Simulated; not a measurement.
Q: Coulomb parameter of the 4f shell of the erbium ion Er+ in the model configuration [Xe] 4f10.5 5d1.5 6s1, as a second difference U = [E(n + 0.5) + E(n - 0.5) - 2 E(n)] / (0.5)^2 with all orbitals relaxed. "Bare": the charge of the atom changes with n. "Screened": the 5d shell takes up the change at fixed total charge, which measures U(4f,4f) + U(5d,5d) - 2 U(4f,5d). Method: scalar-relativistic Kohn-Sham, PBE, spin-unpolarised, spherical densities, point nucleus; computed with a radial shooting solver on a logarithmic mesh with Libxc functionals. Estimate both.

A: U(bare) = 16.530 eV, U(screened by 5d) = 5.713 eV, against the Slater integral F0(4f,4f) = 33.642 eV with frozen orbitals.

Run times: 5 timed runs behind this took 0.13 to 0.15 s of wall time each (median 0.14 s), on one thread (processor not recorded).
